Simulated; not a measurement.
Values are calculated unless marked as measured or tabulated.
Mc, configuration [Rn] 5f14 6d10 7s2 7p3 (a chosen configuration; the ground configuration is not known). Code: a radial shooting solver on a logarithmic mesh with Libxc functionals. Model: scalar-relativistic Kohn-Sham, Wu-Cohen GGA, spin-unpolarised, spherical densities, finite nucleus; Fermi nuclear charge, rms radius 6.1 fm (estimated from 0.836 A^(1/3) + 0.57 fm).

Local quantities along the radius. ELF = 1/(1 + alpha^2) is the electron localisation function; alpha = (tau - tau_W)/tau_unif compares the Pauli kinetic energy density with that of the uniform gas; s = |grad rho|/(2 (3 pi^2)^(1/3) rho^(4/3)) is the reduced gradient; -r V(r) is the screened charge that the Kohn-Sham potential presents (atomic units); 4 pi r^2 rho is in e/bohr. tau is taken from the large components.

r (bohr),ELF,alpha,s,-r V(r),4 pi r^2 rho
0.0009719,1.000,0.01706,0.9763,114.1,78.67
0.001141,1.000,0.01996,0.9213,113.9,90.48
0.001349,0.999,0.02386,0.8727,113.7,103.9
0.001583,0.999,0.02873,0.8347,113.5,117.4
0.001858,0.999,0.03519,0.8048,113.2,131.2
0.00218,0.998,0.04396,0.7827,112.9,145.0
0.002559,0.997,0.05614,0.7683,112.6,158.0
0.003003,0.995,0.07351,0.7616,112.1,169.4
0.003524,0.990,0.09898,0.7623,111.7,178.4
0.004135,0.981,0.1373,0.7700,111.1,184.1
0.004853,0.963,0.1966,0.7834,110.5,185.8
0.005695,0.923,0.2896,0.7991,109.8,183.2
0.006683,0.841,0.4355,0.8108,109.0,176.8
0.007842,0.699,0.6555,0.8061,108.0,167.9
0.009277,0.517,0.9674,0.7636,106.9,158.5
0.01089,0.383,1.269,0.6703,105.7,152.9
0.01278,0.333,1.416,0.5331,104.4,154.0
0.01499,0.370,1.304,0.3960,102.8,164.3
0.01759,0.484,1.032,0.3090,101.1,183.7
0.02065,0.625,0.7754,0.2875,99.20,208.5
0.02423,0.725,0.6164,0.3161,97.05,231.2
0.02843,0.758,0.5652,0.3730,94.66,243.2
0.03337,0.717,0.6289,0.4380,92.01,238.9
0.03916,0.587,0.8393,0.4812,89.09,220.5
0.04595,0.418,1.179,0.4520,85.89,199.8
0.05392,0.347,1.371,0.3289,82.42,192.1
0.06328,0.430,1.150,0.2113,78.69,205.5
0.07485,0.603,0.8118,0.2017,74.50,231.5
0.08784,0.692,0.6677,0.2762,70.23,243.6
0.1031,0.645,0.7412,0.3726,65.72,226.7
0.121,0.466,1.070,0.4123,61.01,191.4
0.142,0.342,1.387,0.3024,56.15,168.2
0.1666,0.442,1.123,0.1698,51.26,174.3
0.1955,0.635,0.7575,0.1946,46.35,190.3
0.2294,0.700,0.6553,0.3198,41.48,181.3
0.2692,0.590,0.8342,0.4650,36.77,140.5
0.3159,0.353,1.354,0.4909,32.23,97.35
0.3708,0.320,1.458,0.2842,27.89,79.53
0.4351,0.538,0.9274,0.1942,23.84,81.61
0.5106,0.650,0.7338,0.2827,19.97,80.51
0.604,0.589,0.8351,0.4041,16.25,66.13
0.7088,0.475,1.052,0.4675,13.16,48.56
0.8318,0.435,1.141,0.4564,10.52,35.64
0.9761,0.495,1.009,0.4412,8.312,27.56
1.145,0.559,0.8890,0.4801,6.471,21.39
1.344,0.558,0.8905,0.5576,4.965,15.77
1.577,0.515,0.9710,0.6491,3.772,10.93
1.851,0.467,1.069,0.7457,2.856,7.215
2.172,0.428,1.155,0.8465,2.167,4.617
2.549,0.399,1.226,0.9503,1.659,2.904
2.992,0.382,1.272,1.069,1.293,1.809
3.511,0.372,1.300,1.251,1.034,1.104
4.153,0.339,1.397,1.605,0.8200,0.6133
4.873,0.257,1.701,2.193,0.5918,0.3104
5.719,0.147,2.411,3.119,0.4543,0.1360
6.711,0.059,3.985,4.727,0.4167,0.05062
7.876,0.016,7.807,7.829,0.3407,0.01524
9.242,0.003,18.49,14.18,0.2345,0.003528
10.85,0.000,53.80,28.22,0.1411,0.0006038

On this mesh the ELF has minima near r = 0.013, 0.054, 0.14, 0.37, 0.83 bohr, which separate the shells, and maxima near 0.028 (0.76), 0.088 (0.69), 0.23 (0.70), 0.51 (0.65), 1.1 (0.56).

The run behind this took 0.28 s of wall time on one thread (processor not recorded).
